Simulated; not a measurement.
The numbers below are computed, except where a source is named.
Ge III, configuration [Ar] 3d9.5 4s2 4f0.5 (fractional occupations, a model configuration).

Level of theory: scalar-relativistic Kohn-Sham, LDA (Slater exchange, Perdew-Wang correlation), spin-polarised, spherical densities, point nucleus; open shells are filled with parallel spins first (a radial shooting solver on a logarithmic mesh with Libxc functionals).

Energy parts (eV):
part                       energy
total                  -56984.569
kinetic                 57997.783
electron-nucleus      -136570.504
Hartree                 23645.513
exchange-correlation    -2057.361

Orbitals (lengths in bohr, moments of r in powers of bohr):
[
 {"orbital": "1s up", "occ.": "1", "eigenvalue (eV)": "-10971.67", "<r^4>": "0.00002286", "<r^2>": "0.002981"},
 {"orbital": "1s down", "occ.": "1", "eigenvalue (eV)": "-10971.67", "<r^4>": "0.00002286", "<r^2>": "0.002981"},
 {"orbital": "2s up", "occ.": "1", "eigenvalue (eV)": "-1400.344", "<r^4>": "0.004723", "<r^2>": "0.05222"},
 {"orbital": "2s down", "occ.": "1", "eigenvalue (eV)": "-1399.921", "<r^4>": "0.004720", "<r^2>": "0.05220"},
 {"orbital": "2p up", "occ.": "3", "eigenvalue (eV)": "-1228.900", "<r^4>": "0.003455", "<r^2>": "0.04144"},
 {"orbital": "2p down", "occ.": "3", "eigenvalue (eV)": "-1228.575", "<r^4>": "0.003452", "<r^2>": "0.04142"},
 {"orbital": "3s up", "occ.": "1", "eigenvalue (eV)": "-197.6229", "<r^4>": "0.3224", "<r^2>": "0.4475"},
 {"orbital": "3s down", "occ.": "1", "eigenvalue (eV)": "-196.9588", "<r^4>": "0.3233", "<r^2>": "0.4480"},
 {"orbital": "3p up", "occ.": "3", "eigenvalue (eV)": "-145.1428", "<r^4>": "0.4103", "<r^2>": "0.4872"},
 {"orbital": "3p down", "occ.": "3", "eigenvalue (eV)": "-144.4930", "<r^4>": "0.4121", "<r^2>": "0.4881"},
 {"orbital": "3d up", "occ.": "5", "eigenvalue (eV)": "-58.8802", "<r^4>": "0.9534", "<r^2>": "0.6414"},
 {"orbital": "3d down", "occ.": "4.5", "eigenvalue (eV)": "-58.2492", "<r^4>": "0.9699", "<r^2>": "0.6460"},
 {"orbital": "4s up", "occ.": "1", "eigenvalue (eV)": "-34.1939", "<r^4>": "23.54", "<r^2>": "3.906"},
 {"orbital": "4s down", "occ.": "1", "eigenvalue (eV)": "-34.0404", "<r^4>": "23.51", "<r^2>": "3.909"},
 {"orbital": "4f up", "occ.": "0.5", "eigenvalue (eV)": "-5.6617", "<r^4>": "2797", "<r^2>": "43.45"},
 {"orbital": "4f down", "occ.": "0", "eigenvalue (eV)": "-5.3042", "<r^4>": "3144", "<r^2>": "45.65"}
]

The highest occupied level is 4f up at -5.662 eV. Spin moment in Bohr magnetons: 1. Summed over all electrons, <r^2> = 39.83 bohr^2, which gives a Langevin (diamagnetic) susceptibility term of -31.5 x 10^-6 cm^3/mol. The density falls to 0.001 e/bohr^3 at r = 3.43 bohr.

The run behind this took 0.24 s (wall time) on one thread (processor not recorded).
